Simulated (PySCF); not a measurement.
Predicted microwave data (PBE0/pcSseg-1 in PySCF (dipole) on a GFN2-xTB geometry, gas phase) for one isomer of C11H7F:

| Item | Value |
| --- | --- |
| Rotational constants | A = 1645, B = 753.8, C = 550.2 MHz |
| Dipole components | \|μa\| = 1.21 D, \|μb\| = 1.27 D, \|μc\| = 0.18 D |
| Inertial defect | -59.06 u·Å² |
| κ | -0.63 |

**Question.** Which candidate fits, each taken in the one conformer that was computed?
A. `[CH:1]#[C:2][c:3]1[cH:4][cH:5][c:6]([F:7])[cH:8][c:9]1[C:10]1=[CH:11][CH2:12]1` with C8–C9–C10–C11 180°
B. `C#Cc1ccc(F)c2c1CC=C2`
C. `C#C[C@@H]1[C@H]2C=C[C@]1(C#C)C=C2F`
D. `C#C[C@H]1C=Cc2ccc(F)cc21`
E. `Fc1cc2c(c(c1)C#C)CC=C2`

**Answer.** D. It is C#C[C@H]1C=Cc2ccc(F)cc21, an asymmetric top, point group C1. The candidates at the same level (rigid rotor, commonest isotopes):

```
                            SMILES  A (MHz)  B (MHz)  C (MHz)  μa (D)  μb (D)  μc (D)  Δ (u·Å²)  point group           rotor
C#C[C@@H]1[C@H]2C=C[C@]1(C#C)C=C2F     1326    968.0    758.7    0.61    0.58    0.86   -237.17           C1  asymmetric top
              C#Cc1ccc(F)c2c1CC=C2     1472    883.5    554.0    1.20    1.03    0.00     -3.11           Cs  asymmetric top
          C#C[C@H]1C=Cc2ccc(F)cc21     1645    753.8    550.2    1.21    1.27    0.18    -59.06           C1  asymmetric top
              C#Cc1cc(F)cc2c1CC=C2     1162    993.5    537.2    2.34    0.45    0.00     -3.11           Cs  asymmetric top
              C#Cc1ccc(F)cc1C1=CC1     1436    764.4    500.5    0.99    0.94    0.00     -3.32           Cs  asymmetric top
```

`C#Cc1cc(F)cc2c1CC=C2` has B 32 % too high; `C#Cc1ccc(F)c2c1CC=C2` has B 17 % too high; `C#Cc1ccc(F)cc1C1=CC1` has A 13 % too low; `C#C[C@@H]1[C@H]2C=C[C@]1(C#C)C=C2F` has C 38 % too high. No structure here is proved a minimum.

Run times: 5 timed runs behind this (PBE0/pcSseg-1 NMR shielding; inputs of 19 atoms) took 60 to 82 s of wall time each (median 73 s), on one thread of Arm Neoverse V1. The hosts were shared with other jobs.
